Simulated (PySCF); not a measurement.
Several orderings of computed values.

Each SMILES stands for a single optimised conformer of the isolated species, non-relativistic unless stated; the electronic structure was computed with PySCF and density fitting.

The conformers computed, where there is a choice (atom-mapped SMILES and torsion angles):
- `[CH2:1]=[N:2][C:3]([CH3:4])[CH2:5][CH3:6]`: C1–N2–C3–C4 19°, N2–C3–C5–C6 114°
- `[CH3:1][C:2]#[C:3][CH2:4][CH2:5][SiH2:6][S:7][CH2:8][SiH3:9]`: C3–C4–C5–Si6 63°, C4–C5–Si6–S7 175°, C5–Si6–S7–C8 -176°, Si6–S7–C8–Si9 179°
- `[CH:1]#[C:2][C@@:3]([CH3:4])([CH2:5][SiH2:6][CH3:7])[S:8][SiH3:9]`: C2–C3–C5–Si6 -62°, C3–C5–Si6–C7 166°, C2–C3–S8–Si9 50°
- `[CH3:1][Si:2]([CH3:3])([CH3:4])[O:5][C:6](=[O:7])[C:8]([F:9])([F:10])[F:11]`: C1–Si2–O5–C6 61°, Si2–O5–C6–O7 0°, O5–C6–C8–F9 180°
- `[F:1][SiH2:2][C:3]#[C:4][C@H:5]([SiH3:6])[CH:7]1[CH2:8][CH2:9][CH2:10]1`: C4–C5–C7–C8 -170°
- `[CH2:1]=[C:2]1[CH2:3][C@@:4]1([CH2:5][Cl:6])[CH2:7][CH2:8][CH3:9]`: C3–C4–C5–Cl6 76°, C3–C4–C7–C8 143°, C4–C7–C8–C9 -176°
- `[CH2:1]=[N:2][Si@H:3]([CH:4]([CH3:5])[CH3:6])[N:7]([CH3:8])[CH3:9]`: C1–N2–Si3–C4 -129°, N2–Si3–C4–C5 80°, N2–Si3–N7–C8 112°
- `[CH2:1]=[CH:2][CH2:3][c:4]1[cH:5][cH:6][c:7]([Cl:8])[n:9][cH:10]1`: C1–C2–C3–C4 -119°, C2–C3–C4–C5 84°
- `[CH3:1]/[C:2](=[CH:3]\[O:4][SiH3:5])[O:6][SiH2:7][CH2:8][F:9]`: C2–C3–O4–Si5 180°, C1–C2–O6–Si7 0°, C2–O6–Si7–C8 180°, O6–Si7–C8–F9 180°

The conformers of `CC[C@@H]1O[SiH2]O[C@@H]1C(F)(F)F`, `C[SiH](C)NN1CCCC1` and `CN([SiH3])N1CCCCC1` aren't listed.

Question: Rank by smallest rotational constant, highest first (GFN2-xTB).
A. `C=C1C[C@@]1(CCl)CCC`
B. `CC#CCC[SiH2]SC[SiH3]`
C. `[C](CC)(N=C)C` [radical]
D. `C[Si](C)(C)OC(=O)C(F)(F)F`
E. `C#C[C@@](C)(C[SiH2]C)S[SiH3]`
F. `F[SiH2]C#C[C@H]([SiH3])C1CCC1`

Answer: C (1.940 GHz), A (0.680 GHz), D (0.511 GHz), E (0.454 GHz), F (0.352 GHz), B (0.279 GHz).

Question: Rank by HOMO–LUMO gap, lowest first (PBE0/pcSseg-1 at GFN2-xTB geometries).
A. `C([Si@@H](N=C)N(C)C)(C)C`
B. `C#C[C@@](C)(C[SiH2]C)S[SiH3]`
C. `C[SiH](C)NN1CCCC1`
D. `F[SiH2]C#C[C@H]([SiH3])C1CCC1`
E. `CC[C@@H]1O[SiH2]O[C@@H]1C(F)(F)F`

Answer: A (5.37 eV), B (6.74 eV), D (7.00 eV), C (7.39 eV), E (8.62 eV).

Question: Rank by dipole moment, highest first (PBE0/pcSseg-1 at GFN2-xTB geometries).
A. `C=C1C[C@@]1(CCl)CCC`
B. `CC#CCC[SiH2]SC[SiH3]`
C. `C/C(=C\O[SiH3])O[SiH2]CF`
D. `C=CCc1ccc(Cl)nc1`
E. `F[SiH2]C#C[C@H]([SiH3])C1CCC1`
F. `CN([Si@@H](C(C)C)N=C)C`
G. `C(#C)[C@@](C)(C[SiH2]C)S[SiH3]`

Answer: D (3.59 D), E (2.76 D), C (2.16 D), A (1.92 D), B (1.76 D), G (1.12 D), F (0.71 D).

Question: Rank by HOMO energy, lowest first (PBE0/pcSseg-1 at GFN2-xTB geometries).
A. `C=C1C[C@@]1(CCl)CCC`
B. `CC#CCC[SiH2]SC[SiH3]`
C. `C=CCC1=CN=C(Cl)C=C1`
D. `CN([SiH3])N1CCCCC1`
E. `CC[C@@H]1O[SiH2]O[C@@H]1C(F)(F)F`
F. `F[SiH2]C#C[C@@H](C1CCC1)[SiH3]`

Answer: E (-8.36 eV), A (-7.73 eV), F (-7.51 eV), C (-7.31 eV), B (-6.69 eV), D (-6.32 eV).

Run times: 12 timed runs behind this (inputs of 16 to 25 atoms) took 46 s to 3.2 min of wall time each (median 72 s), on one thread of various Arm Neoverse and Intel Xeon processors (where recorded). Some hosts were shared with other jobs.
